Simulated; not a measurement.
Nudged elastic band run: Cl3H7HfN2Si

Input:

```yaml
crystal:
  periodic: [false, false, false]
  atoms:
    - { symbol: Hf, position_ang: [0.026302, -0.074272, 0.257287] }
    - { symbol: "N", position_ang: [-0.108994, 0.11317, 2.278637] }
    - { symbol: H, position_ang: [-0.694391, 0.851026, 2.689593] }
    - { symbol: H, position_ang: [0.384529, -0.36451, 3.038627] }
    - { symbol: Cl, position_ang: [2.091355, 0.603778, -0.761181] }
    - { symbol: Cl, position_ang: [-1.38613, 1.782463, -0.188967] }
    - { symbol: Cl, position_ang: [-1.214026, -1.862273, -0.76947] }
    - { symbol: "N", position_ang: [1.383152, -1.994676, 0.98601] }
    - { symbol: H, position_ang: [1.318045, -2.646443, 0.186641] }
    - { symbol: Si, position_ang: [3.115873, -1.790044, 1.502879] }
    - { symbol: H, position_ang: [3.502306, -2.976785, 2.344567] }
    - { symbol: H, position_ang: [3.959834, -1.73764, 0.27237] }
    - { symbol: H, position_ang: [3.209391, -0.546878, 2.330269] }
    - { symbol: H, position_ang: [0.819054, -2.443316, 1.725436] }
basis:
  gaussian: { orbitals: def2-SVP }
hamiltonian:
  xc: pbe
neb:
  order_check: false
  images: 9
  f_tol: 0.03
  max_iterations: 54
  final_atoms:
    - { symbol: Hf, position_ang: [0.48498237, -0.52292367, 0.09624603] }
    - { symbol: "N", position_ang: [-0.66116609, -0.25023807, 2.23681509] }
    - { symbol: H, position_ang: [-1.12601416, -1.10806809, 2.56854784] }
    - { symbol: H, position_ang: [-1.3970982, 0.47005263, 2.18953325] }
    - { symbol: Cl, position_ang: [1.34817921, -0.49996456, -2.12699844] }
    - { symbol: Cl, position_ang: [0.9990571, 1.76971386, 0.60879496] }
    - { symbol: Cl, position_ang: [-1.63763135, -1.5199039, -0.40870166] }
    - { symbol: "N", position_ang: [1.72306128, -1.86399493, 0.99793292] }
    - { symbol: H, position_ang: [1.36944078, -2.83026691, 1.07515336] }
    - { symbol: Si, position_ang: [3.45421952, -1.73696685, 1.3402055] }
    - { symbol: H, position_ang: [4.27115887, -2.62564713, 0.44020348] }
    - { symbol: H, position_ang: [3.83813802, -0.30191296, 1.12534162] }
    - { symbol: H, position_ang: [3.75579117, -2.11866508, 2.76862947] }
    - { symbol: H, position_ang: [-0.01581851, 0.05238566, 2.98099459] }
  initial_path:
    images:
      - { positions_ang: [[0.026302, -0.074272, 0.257287], [-0.108994, 0.11317, 2.278637], [-0.694391, 0.851026, 2.689593], [0.384529, -0.36451, 3.038627], [2.091355, 0.603778, -0.761181], [-1.38613, 1.782463, -0.188967], [-1.214026, -1.862273, -0.76947], [1.383152, -1.994676, 0.98601], [1.318045, -2.646443, 0.186641], [3.115873, -1.790044, 1.502879], [3.502306, -2.976785, 2.344567], [3.959834, -1.73764, 0.27237], [3.209391, -0.546878, 2.330269], [0.819054, -2.443316, 1.725436]] }
      - { positions_ang: [[0.02208886, -0.06065435, 0.20374545], [-0.09079312, 0.08918287, 2.33280436], [-0.73516485, 0.62422233, 2.76596363], [0.47815601, -0.23776398, 3.04839316], [2.1509073, 0.48443069, -0.77454947], [-1.34595714, 1.83472359, -0.32317175], [-1.20376095, -1.90357281, -0.78772018], [1.37030091, -1.99343048, 0.94732401], [1.23148953, -2.70826209, 0.30361784], [3.09591007, -1.78514377, 1.48449398], [3.54673446, -2.98966129, 2.14785137], [3.91058598, -1.54800264, 0.33367], [3.16221717, -0.69488516, 2.42212191], [0.81358576, -2.19758291, 1.78815367]] }
      - { positions_ang: [[0.01787573, -0.04703669, 0.1502039], [-0.07259224, 0.06519574, 2.38697172], [-0.77593869, 0.39741866, 2.84233426], [0.57178302, -0.11101797, 3.05815933], [2.2104596, 0.36508338, -0.78791795], [-1.30578427, 1.88698419, -0.4573765], [-1.1934959, -1.94487263, -0.80597036], [1.35744982, -1.99218496, 0.90863803], [1.14493407, -2.77008118, 0.42059468], [3.07594715, -1.78024354, 1.46610897], [3.59116291, -3.00253757, 1.95113574], [3.86133796, -1.35836528, 0.39497], [3.11504334, -0.84289232, 2.51397483], [0.80811751, -1.95184983, 1.85087134]] }
      - { positions_ang: [[0.01366259, -0.03341904, 0.09666234], [-0.05439136, 0.04120861, 2.44113909], [-0.81671254, 0.170615, 2.91870489], [0.66541003, 0.01572805, 3.06792549], [2.2700119, 0.24573607, -0.80128642], [-1.26561141, 1.93924478, -0.59158125], [-1.18323084, -1.98617244, -0.82422053], [1.34459874, -1.99093944, 0.86995204], [1.0583786, -2.83190027, 0.53757153], [3.05598422, -1.77534332, 1.44772395], [3.63559137, -3.01541386, 1.75442011], [3.81208993, -1.16872792, 0.45627001], [3.06786951, -0.99089947, 2.60582774], [0.80264927, -1.70611674, 1.91358901]] }
      - { positions_ang: [[0.00944946, -0.01980139, 0.04312079], [-0.03619048, 0.01722148, 2.49530645], [-0.85748639, -0.05618867, 2.99507552], [0.75903703, 0.14247406, 3.07769166], [2.3295642, 0.12638877, -0.81465489], [-1.22543855, 1.99150537, -0.725786], [-1.17296579, -2.02747225, -0.84247071], [1.33174765, -1.98969392, 0.83126605], [0.97182313, -2.89371937, 0.65454837], [3.0360213, -1.77044309, 1.42933894], [3.68001983, -3.02829015, 1.55770448], [3.76284191, -0.97909056, 0.51757001], [3.02069568, -1.13890663, 2.69768066], [0.79718102, -1.46038366, 1.97630668]] }
      - { positions_ang: [[0.00523632, -0.00618373, -0.01042076], [-0.0179896, -0.00676565, 2.54947381], [-0.89826024, -0.28299234, 3.07144615], [0.85266404, 0.26922008, 3.08745782], [2.38911649, 0.00704146, -0.82802337], [-1.18526568, 2.04376596, -0.85999075], [-1.16270074, -2.06877207, -0.86072089], [1.31889656, -1.9884484, 0.79258007], [0.88526767, -2.95553846, 0.77152521], [3.01605837, -1.76554286, 1.41095392], [3.72444829, -3.04116643, 1.36098885], [3.71359389, -0.7894532, 0.57887001], [2.97352185, -1.28691379, 2.78953357], [0.79171278, -1.21465057, 2.03902435]] }
      - { positions_ang: [[0.10118553, -0.10953172, 0.0109126], [-0.1466249, -0.05546014, 2.48694207], [-0.94381102, -0.44800749, 2.97086649], [0.40271159, 0.30938659, 2.9078729], [2.18092904, -0.09435975, -1.08781838], [-0.74840113, 1.98895554, -0.56623361], [-1.25768686, -1.95899843, -0.77031704], [1.3997295, -1.9635577, 0.83365064], [0.98210229, -2.93048415, 0.83225084], [3.1036906, -1.75982766, 1.39680424], [3.8337904, -2.95806257, 1.17683178], [3.73850272, -0.69194515, 0.68816433], [3.12997572, -1.45326405, 2.78535275], [0.63020652, -0.96124332, 2.2274184]] }
      - { positions_ang: [[0.19713474, -0.21287971, 0.03224596], [-0.2752602, -0.10415462, 2.42441032], [-0.98936181, -0.61302264, 2.87028683], [-0.04724085, 0.3495531, 2.72828799], [1.97274158, -0.19576095, -1.3476134], [-0.31153657, 1.93414512, -0.27247646], [-1.35267298, -1.8492248, -0.6799132], [1.48056245, -1.93866701, 0.87472121], [1.07893691, -2.90542984, 0.89297647], [3.19132283, -1.75411246, 1.38265455], [3.94313252, -2.87495871, 0.9926747], [3.76341154, -0.5944371, 0.79745865], [3.28642958, -1.6196143, 2.78117193], [0.46870026, -0.70783608, 2.41581244]] }
      - { positions_ang: [[0.29308395, -0.31622769, 0.05357931], [-0.40389549, -0.1528491, 2.36187858], [-1.03491259, -0.77803779, 2.76970716], [-0.4971933, 0.38971961, 2.54870308], [1.76455412, -0.29716216, -1.60740841], [0.12532798, 1.8793347, 0.02128068], [-1.4476591, -1.73945117, -0.58950935], [1.56139539, -1.91377632, 0.91579178], [1.17577153, -2.88037553, 0.9537021], [3.27895506, -1.74839725, 1.36850487], [4.05247463, -2.79185485, 0.80851763], [3.78832037, -0.49692905, 0.90675298], [3.44288344, -1.78596456, 2.77699111], [0.307194, -0.45442883, 2.60420649]] }
      - { positions_ang: [[0.38903316, -0.41957568, 0.07491267], [-0.53253079, -0.20154358, 2.29934683], [-1.08046338, -0.94305294, 2.6691275], [-0.94714575, 0.42988612, 2.36911816], [1.55636667, -0.39856336, -1.86720343], [0.56219254, 1.82452428, 0.31503782], [-1.54264523, -1.62967753, -0.4991055], [1.64222833, -1.88888562, 0.95686235], [1.27260616, -2.85532122, 1.01442773], [3.36658729, -1.74268205, 1.35435518], [4.16181675, -2.70875099, 0.62436055], [3.8132292, -0.39942101, 1.0160473], [3.59933731, -1.95231482, 2.77281029], [0.14568775, -0.20102159, 2.79260054]] }
      - { positions_ang: [[0.48498237, -0.52292367, 0.09624603], [-0.66116609, -0.25023807, 2.23681509], [-1.12601416, -1.10806809, 2.56854784], [-1.3970982, 0.47005263, 2.18953325], [1.34817921, -0.49996456, -2.12699844], [0.9990571, 1.76971386, 0.60879496], [-1.63763135, -1.5199039, -0.40870166], [1.72306128, -1.86399493, 0.99793292], [1.36944078, -2.83026691, 1.07515336], [3.45421952, -1.73696685, 1.3402055], [4.27115887, -2.62564713, 0.44020348], [3.83813802, -0.30191296, 1.12534162], [3.75579117, -2.11866508, 2.76862947], [-0.01581851, 0.05238566, 2.98099459]] }
```

Run as:

```bash
$ dft run input.yaml --threads 4 --pin off --max-ram 5120MiB --backend cpu --events-out ev --progress --plain --runs-dir out
```

Output, in part (warnings, iteration lines, the closing report on the highest movable image, with atoms numbered from 0):

```
NEB end point (image 0): max|allowed force component| = 2.280e-2 eV/Å (the criterion of neb.relax_end_points is 1.000e-2)
NEB end point (image 10): max|allowed force component| = 2.302e-2 eV/Å (the criterion of neb.relax_end_points is 1.000e-2)
NEB iter   1: max|band force component| = 9.257e1 eV/Å  barrier→ = 16.2591 eV  barrier← = 16.5378 eV  Δτ_max = 0.2000 Å  (357 SCF iters)
NEB iter   2: max|band force component| = 3.325e1 eV/Å  barrier→ = 4.5705 eV  barrier← = 4.8492 eV  Δτ_max = 0.2000 Å  (331 SCF iters)
NEB iter   3: max|band force component| = 1.743e1 eV/Å  barrier→ = 1.7604 eV  barrier← = 2.0391 eV  Δτ_max = 0.2000 Å  (322 SCF iters)
NEB iter   4: max|band force component| = 7.428e0 eV/Å  barrier→ = 1.0594 eV  barrier← = 1.3381 eV  Δτ_max = 0.2000 Å  (325 SCF iters)
NEB iter   5: max|band force component| = 3.577e0 eV/Å  barrier→ = 0.8770 eV  barrier← = 1.1557 eV  Δτ_max = 0.2000 Å  (304 SCF iters)
NEB iter   6: max|band force component| = 2.557e0 eV/Å  barrier→ = 0.6660 eV  barrier← = 0.9447 eV  Δτ_max = 0.1998 Å  (304 SCF iters)
NEB iter   7: max|band force component| = 1.185e0 eV/Å  barrier→ = 0.5490 eV  barrier← = 0.8277 eV  Δτ_max = 0.2000 Å  (304 SCF iters)
NEB iter   8: max|band force component| = 6.902e-1 eV/Å  barrier→ = 0.6006 eV  barrier← = 0.8793 eV  Δτ_max = 0.2000 Å  (298 SCF iters)
NEB iter   9: max|band force component| = 5.990e-1 eV/Å  barrier→ = 0.6140 eV  barrier← = 0.8927 eV  CI = image 5  Δτ_max = 0.2000 Å  (300 SCF iters)
NEB iter  10: max|band force component| = 7.117e-1 eV/Å  barrier→ = 0.6559 eV  barrier← = 0.9346 eV  CI = image 5  Δτ_max = 0.2000 Å  (310 SCF iters)
NEB iter  11: max|band force component| = 7.765e-1 eV/Å  barrier→ = 0.7699 eV  barrier← = 1.0486 eV  CI = image 5  Δτ_max = 0.2000 Å  (290 SCF iters)
NEB iter  12: max|band force component| = 3.443e-1 eV/Å  barrier→ = 0.7260 eV  barrier← = 1.0047 eV  CI = image 5  Δτ_max = 0.2000 Å  (309 SCF iters)
NEB iter  13: max|band force component| = 4.235e-1 eV/Å  barrier→ = 0.7106 eV  barrier← = 0.9893 eV  CI = image 5  Δτ_max = 0.1006 Å  (286 SCF iters)
NEB iter  14: max|band force component| = 2.887e-1 eV/Å  barrier→ = 0.6984 eV  barrier← = 0.9770 eV  CI = image 5  Δτ_max = 0.0997 Å  (278 SCF iters)
NEB iter  15: max|band force component| = 1.489e-1 eV/Å  barrier→ = 0.6896 eV  barrier← = 0.9683 eV  CI = image 5  Δτ_max = 0.0998 Å  (275 SCF iters)
NEB iter  16: max|band force component| = 1.294e-1 eV/Å  barrier→ = 0.6851 eV  barrier← = 0.9638 eV  CI = image 5  Δτ_max = 0.1007 Å  (274 SCF iters)
NEB iter  17: max|band force component| = 1.300e-1 eV/Å  barrier→ = 0.6814 eV  barrier← = 0.9601 eV  CI = image 5  Δτ_max = 0.0977 Å  (282 SCF iters)
NEB iter  18: max|band force component| = 9.044e-2 eV/Å  barrier→ = 0.6781 eV  barrier← = 0.9568 eV  CI = image 5  Δτ_max = 0.0999 Å  (279 SCF iters)
NEB iter  19: max|band force component| = 1.674e-1 eV/Å  barrier→ = 0.6757 eV  barrier← = 0.9544 eV  CI = image 5  Δτ_max = 0.0501 Å  (276 SCF iters)
NEB iter  20: max|band force component| = 1.572e-1 eV/Å  barrier→ = 0.6741 eV  barrier← = 0.9528 eV  CI = image 5  Δτ_max = 0.0501 Å  (282 SCF iters)
NEB iter  21: max|band force component| = 1.495e-1 eV/Å  barrier→ = 0.6733 eV  barrier← = 0.9520 eV  CI = image 5  Δτ_max = 0.0501 Å  (282 SCF iters)
NEB iter  22: max|band force component| = 6.824e-2 eV/Å  barrier→ = 0.6728 eV  barrier← = 0.9515 eV  CI = image 5  Δτ_max = 0.0437 Å  (284 SCF iters)
NEB iter  23: max|band force component| = 5.864e-2 eV/Å  barrier→ = 0.6726 eV  barrier← = 0.9513 eV  CI = image 5  Δτ_max = 0.0405 Å  (286 SCF iters)
NEB iter  24: max|band force component| = 6.437e-2 eV/Å  barrier→ = 0.6725 eV  barrier← = 0.9512 eV  CI = image 5  Δτ_max = 0.0202 Å  (287 SCF iters)
NEB iter  25: max|band force component| = 5.266e-2 eV/Å  barrier→ = 0.6725 eV  barrier← = 0.9512 eV  CI = image 5  Δτ_max = 0.0202 Å  (287 SCF iters)
NEB iter  26: max|band force component| = 3.912e-2 eV/Å  barrier→ = 0.6724 eV  barrier← = 0.9511 eV  CI = image 5  Δτ_max = 0.0202 Å  (289 SCF iters)
NEB iter  27: max|band force component| = 2.601e-2 eV/Å  barrier→ = 0.6724 eV  barrier← = 0.9511 eV  CI = image 5  Δτ_max = 0.0000 Å  (604 SCF iters)
Total energy: -49815.22034552 eV, -1830.6755817287 hartree
Atom 0 at     0.181231    -0.399126    -0.013471 Å, force     0.000215    -0.000579     0.000159 eV/Å
Atom 1 at     0.039584     0.154141     2.133225 Å, force     0.005825     0.000014    -0.001943 eV/Å
Atom 2 at    -0.900402     0.199520     2.551282 Å, force    -0.000368    -0.001250     0.001357 eV/Å
Atom 3 at     0.539462     1.002355     2.437396 Å, force    -0.003490     0.002471     0.000472 eV/Å
Atom 4 at     2.119448     0.239414    -1.203676 Å, force     0.000015     0.000371     0.000096 eV/Å
Atom 5 at    -1.297791     1.412206    -0.505921 Å, force    -0.000067     0.000233     0.000000 eV/Å
Atom 6 at    -1.115935    -2.211100    -0.813217 Å, force     0.000274    -0.000233    -0.000029 eV/Å
Atom 7 at     1.326512    -1.824040     1.375561 Å, force     0.001592    -0.001105    -0.001907 eV/Å
Atom 8 at     0.872861    -2.750312     1.408273 Å, force    -0.001296     0.000824     0.000904 eV/Å
Atom 9 at     3.092599    -1.970047     1.539603 Å, force     0.000888     0.000374     0.000007 eV/Å
Atom 10 at     3.754262    -2.489305     0.293249 Å, force    -0.000207    -0.000254    -0.000143 eV/Å
Atom 11 at     3.619438    -0.596872     1.849920 Å, force     0.000165    -0.000621    -0.000201 eV/Å
Atom 12 at     3.433565    -2.895139     2.679559 Å, force    -0.000149    -0.000211    -0.000053 eV/Å
Atom 13 at     0.741465    -0.958096     2.160916 Å, force    -0.003397    -0.000034     0.001280 eV/Å
Dipole moment:     0.102075    -0.144694     0.804772 e Å
```

The run converged. Beside the main top the profile has a ripple of under 15 meV (maxima at images 5, 9), which may be a very shallow well or noise. A vibrational analysis at the climbing image gives one clearly imaginary mode, 1113i cm⁻¹: a first-order saddle point. The orbitals stay closed-shell, which can raise the energy where a bond breaks towards radicals; this wasn't checked here.

Final band (atoms are numbered from 1 in the order of the input):

| image | path coordinate (Å) | energy (eV) | N8–H14 (Å) | N2–H14 (Å) |
| --- | --- | --- | --- | --- |
| 0 | 0.00 | 0.00 | 1.03 | 2.78 |
| 1 | 1.74 | 0.01 | 1.03 | 3.07 |
| 2 | 3.47 | 0.00 | 1.03 | 3.15 |
| 3 | 5.21 | 0.01 | 1.03 | 2.93 |
| 4 | 6.95 | 0.02 | 1.03 | 2.53 |
| 5 | 8.69 | 0.67 | 1.31 | 1.32 |
| 6 | 10.47 | 0.06 | 2.59 | 1.03 |
| 7 | 12.25 | -0.12 | 2.87 | 1.03 |
| 8 | 14.03 | -0.28 | 3.33 | 1.03 |
| 9 | 15.81 | -0.27 | 3.01 | 1.03 |
| 10 | 17.59 | -0.28 | 3.26 | 1.03 |

Run time: 13 min on 4 threads of Arm Neoverse V2 (shared host), peak memory 0.29 GiB.
